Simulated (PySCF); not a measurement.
Atom-mapped SMILES (the numbers label the heavy atoms): `[N:1]#[C:2][c:3]1[cH:4][cH:5][c:6]([CH:7]=[O:8])[cH:9][cH:10]1`. Each H is labelled by its parent atom.

GIAO PBE0/pcSseg-1 shifts (PySCF 2.14.0 with density-fitted response routines, gas phase, non-relativistic, equivalent atoms averaged), each against references optimised in the same way as the molecule (NH3, TMS, H2O).

On the GFN2-xTB geometry: N1 324.2, C7 195.3, C6 142.2, C4/C10 140.3, C5/C9 136.9, C2 123.8, C3 123.1, O8 685.0, H(C7) 10.25, H(C5)/H(C9) 8.31, H(C4)/H(C10) 8.17 ppm.

What changes on the PBE0-D3(BJ)/def2-SVP geometry?

Answers


```json
{"atoms": "N1", "δ (ppm)": "327.5", "change": "+3.3"}
{"atoms": "C7", "δ (ppm)": "193.2", "change": "-2.1"}
{"atoms": "C6", "δ (ppm)": "141.2", "change": "-1.0"}
{"atoms": "C4/C10", "δ (ppm)": "139.7", "change": "-0.6"}
{"atoms": "C5/C9", "δ (ppm)": "135.8", "change": "-1.1"}
{"atoms": "C2", "δ (ppm)": "123.6", "change": "-0.2"}
{"atoms": "C3", "δ (ppm)": "123.3", "change": "+0.2"}
{"atoms": "O8", "δ (ppm)": "685.2", "change": "+0.2"}
{"atoms": "H(C7)", "δ (ppm)": "9.95", "change": "-0.30"}
{"atoms": "H(C5)/H(C9)", "δ (ppm)": "8.10", "change": "-0.21"}
{"atoms": "H(C4)/H(C10)", "δ (ppm)": "7.93", "change": "-0.24"}
```

Part of each change is the reference's own: σ(NH3, N) goes from 267.7 to 265.7 ppm, σ(TMS, C) goes from 186.9 to 184.4 ppm, σ(H2O, O) goes from 336.1 to 334.6 ppm, σ(TMS, H) goes from 31.72 to 31.27 ppm.

Bonds between heavy atoms that differ most (equivalent bonds averaged): C2–C3 1.415 → 1.432 Å, N1–C2 1.146 → 1.159 Å, C6–C7 1.472 → 1.483 Å, C4–C5 1.379 → 1.387 Å, C3–C4 1.397 → 1.404 Å. Mean change of bonds to hydrogen: C–H +0.012 Å.

Of two timed runs behind this (PBE0/pcSseg-1 NMR shielding; inputs of 15 atoms), the shorter took 24 s of wall time and the longer 51 s, on one thread of Arm Neoverse N1 (where recorded). Some hosts were shared with other jobs, which can slow a run.
